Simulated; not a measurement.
Results of a calculation; reference values are marked as such.
Md2+, configuration [Rn] 5f13 (the NIST ground configuration).

Code: a radial shooting solver on a logarithmic mesh with Libxc functionals. Model: non-relativistic Kohn-Sham, PBE, spin-polarised, spherical densities, point nucleus; open shells are filled with parallel spins first (spin-orbit coupling, left out, can overturn this in heavy ions); relativity is left out, which matters for an element this heavy.

Energy parts (Ry):
part                        energy
total                  -64070.7268
kinetic                 64058.9848
electron-nucleus      -151988.0595
Hartree                 24874.4823
exchange-correlation    -1016.1344

Orbitals (lengths in bohr, moments of r in powers of bohr; r(max) is where P^2 peaks):
[
 {"orbital": "1s up", "occ.": "1", "eigenvalue (Ry)": "-8963.493", "r(max)": "0.009938"},
 {"orbital": "1s down", "occ.": "1", "eigenvalue (Ry)": "-8963.493", "r(max)": "0.009938"},
 {"orbital": "2s up", "occ.": "1", "eigenvalue (Ry)": "-1584.575", "r(max)": "0.05363"},
 {"orbital": "2s down", "occ.": "1", "eigenvalue (Ry)": "-1584.574", "r(max)": "0.05363"},
 {"orbital": "2p up", "occ.": "3", "eigenvalue (Ry)": "-1538.015", "r(max)": "0.04146"},
 {"orbital": "2p down", "occ.": "3", "eigenvalue (Ry)": "-1538.014", "r(max)": "0.04146"},
 {"orbital": "3s up", "occ.": "1", "eigenvalue (Ry)": "-411.7811", "r(max)": "0.1441"},
 {"orbital": "3s down", "occ.": "1", "eigenvalue (Ry)": "-411.7656", "r(max)": "0.1441"},
 {"orbital": "3p up", "occ.": "3", "eigenvalue (Ry)": "-388.5190", "r(max)": "0.1347"},
 {"orbital": "3p down", "occ.": "3", "eigenvalue (Ry)": "-388.5047", "r(max)": "0.1347"},
 {"orbital": "3d up", "occ.": "5", "eigenvalue (Ry)": "-345.0485", "r(max)": "0.1046"},
 {"orbital": "3d down", "occ.": "5", "eigenvalue (Ry)": "-345.0379", "r(max)": "0.1046"},
 {"orbital": "4s up", "occ.": "1", "eigenvalue (Ry)": "-109.0990", "r(max)": "0.3105"},
 {"orbital": "4s down", "occ.": "1", "eigenvalue (Ry)": "-109.0932", "r(max)": "0.3105"},
 {"orbital": "4p up", "occ.": "3", "eigenvalue (Ry)": "-97.99505", "r(max)": "0.3063"},
 {"orbital": "4p down", "occ.": "3", "eigenvalue (Ry)": "-97.98888", "r(max)": "0.3063"},
 {"orbital": "4d up", "occ.": "5", "eigenvalue (Ry)": "-77.19241", "r(max)": "0.2926"},
 {"orbital": "4d down", "occ.": "5", "eigenvalue (Ry)": "-77.18503", "r(max)": "0.2926"},
 {"orbital": "4f up", "occ.": "7", "eigenvalue (Ry)": "-48.07410", "r(max)": "0.2437"},
 {"orbital": "4f down", "occ.": "7", "eigenvalue (Ry)": "-48.06238", "r(max)": "0.2437"},
 {"orbital": "5s up", "occ.": "1", "eigenvalue (Ry)": "-24.34102", "r(max)": "0.6229"},
 {"orbital": "5s down", "occ.": "1", "eigenvalue (Ry)": "-24.29521", "r(max)": "0.6228"},
 {"orbital": "5p up", "occ.": "3", "eigenvalue (Ry)": "-19.78557", "r(max)": "0.6372"},
 {"orbital": "5p down", "occ.": "3", "eigenvalue (Ry)": "-19.73862", "r(max)": "0.6370"},
 {"orbital": "5d up", "occ.": "5", "eigenvalue (Ry)": "-11.67849", "r(max)": "0.6712"},
 {"orbital": "5d down", "occ.": "5", "eigenvalue (Ry)": "-11.62971", "r(max)": "0.6710"},
 {"orbital": "5f up", "occ.": "7", "eigenvalue (Ry)": "-2.07213", "r(max)": "0.7740"},
 {"orbital": "5f down", "occ.": "6", "eigenvalue (Ry)": "-2.02670", "r(max)": "0.7739"},
 {"orbital": "6s up", "occ.": "1", "eigenvalue (Ry)": "-3.89047", "r(max)": "1.347"},
 {"orbital": "6s down", "occ.": "1", "eigenvalue (Ry)": "-3.86468", "r(max)": "1.349"},
 {"orbital": "6p up", "occ.": "3", "eigenvalue (Ry)": "-2.66594", "r(max)": "1.479"},
 {"orbital": "6p down", "occ.": "3", "eigenvalue (Ry)": "-2.64625", "r(max)": "1.482"}
]

The highest occupied level is 5f down at -27.575 eV. The density falls to 0.001 e/bohr^3 at r = 3.51 bohr.

Cost: the calculation behind this took 0.38 s of wall time on one thread (processor not recorded).
